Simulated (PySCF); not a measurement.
Open-shell species derived from `C#C[Si@@H]1[SiH2][SiH2][Si@H]1Cl`. All by UKS B3LYP (pcH-1 on C Cl H Si) in PySCF, non-relativistic with spin–orbit coupling as a perturbation, on GFN2-xTB geometries; isolated species, one conformer each; SCF stability not tested. Couplings are magnitudes for isotopes of over 50 % abundance, averaged over nuclei equivalent by connectivity (but not across a short bond from an atom whose three angles sum to over 350°); populations are Mulliken's. A GFN2-xTB geometry isn't a minimum of the functional, and hyperfine couplings can be far from their values at a DFT geometry, by a factor of two or more for some ions and for spin on atoms past the first row.

| species | change | ⟨S²⟩ | g1 | g2 | g3 | largest spin population on | largest couplings |
| --- | --- | --- | --- | --- | --- | --- | --- |
| C#C[Si@@H]1[SiH][SiH2][Si@H]1Cl | H removed from Si | 0.754 | 2.0022 | 2.0050 | 2.0067 | silicon bonded to 2 Si and H (0.92) | 1 × 1H 56 MHz, 1 × 1H 30 MHz, 1 × 1H 16 MHz, 1 × 1H 11 MHz, and 2 smaller |
| [CH+]=[C][Si@@H]1[SiH2][SiH2][Si@H]1Cl (charge +1 and doublet state) | electron removed | 0.756 | 2.0051 | 2.0137 | 2.0211 | silicon bonded to C, 2 Si and H (0.24) | 1 × 1H 16 MHz, 1 × 35Cl 6 MHz, 1 × 1H 6 MHz, 1 × 1H 5 MHz, and 3 smaller |
| C#C[Si@@H]1[SiH2][SiH][Si@H]1Cl | H removed from Si | 0.754 | 2.0021 | 2.0030 | 2.0062 | silicon bonded to 2 Si and H (0.93) | 1 × 1H 52 MHz, 1 × 1H 31 MHz, 1 × 1H 27 MHz, 1 × 1H 27 MHz, and 2 smaller |

Question: Predict the same entries for `C#C[Si@H]1[SiH2][SiH2][Si]1Cl` [radical] (H removed from Si).

Answer: ⟨S²⟩: 0.753; g1: 2.0033; g2: 2.0086; g3: 2.0113; largest spin population on: silicon bonded to Cl and 2 Si (0.75); largest couplings: 1 × 1H 49 MHz, 1 × 1H 20 MHz, 1 × 1H 13 MHz, 1 × 35Cl 7 MHz, and 2 smaller. Largest spin populations (Mulliken): Si6 (+0.75) and Cl7 (+0.07). No atom but Si6 exceeds +0.15. The angles at Si6 add up to 315.0°, so it is pyramidal. (Numbering: [CH:1]#[C:2][Si@H:3]1[SiH2:4][SiH2:5][Si:6]1[Cl:7] (hydrogens: H8 on C1; H9 on Si3; H10, H11 on Si4; H12, H13 on Si5).)

Question: Which has the highest and which the lowest g_iso, and which the widest g anisotropy?

Answer: Highest: [CH+]=[C][Si@@H]1[SiH2][SiH2][Si@H]1Cl (charge +1 and doublet state) (2.0133, largest spin population on silicon bonded to C, 2 Si and H). Lowest: C#C[Si@@H]1[SiH2][SiH][Si@H]1Cl (2.0038, largest spin population on silicon bonded to 2 Si and H). Widest: [CH+]=[C][Si@@H]1[SiH2][SiH2][Si@H]1Cl (charge +1 and doublet state), g3 − g1 = 0.0160, which alone would spread the powder pattern at 94 GHz over 26.5 mT.

Question: How many first-order lines does each doublet give under fast tumbling, over what width, and where is its centre at 9.5 GHz?

Answer: 
```
                                                             species  lines  width (mT)  centre (mT)
                                       C#C[Si@H]1[SiH2][SiH2][Si]1Cl    128         4.0       338.07
                                     C#C[Si@@H]1[SiH][SiH2][Si@H]1Cl    128         4.5       338.59
[CH+]=[C][Si@@H]1[SiH2][SiH2][Si@H]1Cl (charge +1 and doublet state)    256         2.0       337.13
                                     C#C[Si@@H]1[SiH2][SiH][Si@H]1Cl    128         6.3       338.74
```

Splittings under 0.05 mT aren't counted.

The drawing needn't show where the spin sits: the atom drawn as the radical centre holds a spin population of -0.02 in [CH+]=[C][Si@@H]1[SiH2][SiH2][Si@H]1Cl (charge +1 and doublet state).

Cost: 4 timed runs behind this (inputs of 13 to 14 atoms) needed 83 s to 1.9 min of wall time each, on one thread of various Arm Neoverse and Intel Xeon processors. The hosts were shared, so the times are rough.
